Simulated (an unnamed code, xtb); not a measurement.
Final energies of FH4OSi2 (charge -1), multiplicity 1 in kcal/mol relative to the start "[O-][Si@H](F)[SiH3]", each level at its own relaxed geometry (xtb for GFN2-xTB, else the unnamed code in def2-TZVPD; the unnamed code runs restricted). A star marks a level that ends at another structure (bonds, symmetry or shape) than PBE0-D3(BJ). A few starts can't show that the lowest structure is among them.

Each isomer stands in the conformation that its start led to.

The structure taken as zero, at PBE0-D3(BJ)/def2-TZVPD:

```xyz
8

F     -1.7471    -1.0331    -0.9231
O     -1.7448    -0.0571     1.6196
Si     1.1245    -0.0689    -0.0413
Si    -1.2468     0.0964     0.1620
H      1.7031    -1.3502     0.4856
H      1.6829     0.0402    -1.4368
H      1.8498     1.0085     0.7140
H     -1.6218     1.3643    -0.5800
```
Charge -1, spin multiplicity 1.

```csv
start,ends at PBE0-D3(BJ) as,GFN2-xTB,PBE0-D3(BJ)
O[Si-](F)[SiH3],same bonds (C1),47.4*,19.1
O[SiH2][SiH-]F,same bonds (C1),48.0*,20.9
O[SiH-][SiH2]F,same bonds (C1),55.0*,22.5
[O-][Si@H](F)[SiH3],same bonds (C1),0.0,0.0
F[SiH-]O[SiH3],same bonds (C1),11.5*,2.3
```

* O[Si-](F)[SiH3], GFN2-xTB: same bonds (C1); against PBE0-D3(BJ): Si–Si 2.25 against 2.48 Å; F–Si 1.74 against 1.69 Å; sorted bond angles differing by up to 28°; H–O–Si–Si torsions 74° against 46°.
* O[SiH2][SiH-]F, GFN2-xTB: same bonds (C1); against PBE0-D3(BJ): Si–Si 2.24 against 2.37 Å; sorted bond angles differing by up to 27°; F–Si–Si–O torsions 176° against 54°.
* O[SiH-][SiH2]F, GFN2-xTB: same bonds (C1); against PBE0-D3(BJ): Si–Si 2.24 against 2.36 Å; F–Si 1.71 against 1.66 Å; sorted bond angles differing by up to 20°.
* F[SiH-]O[SiH3], GFN2-xTB: same bonds (C1); against PBE0-D3(BJ): O–Si 1.56/1.75 against 1.61/1.75 Å; H–Si 1.48/1.51 against 1.50/1.56 Å; sorted bond angles differing by up to 18°; F–Si–O–Si torsions 44° against 118°.
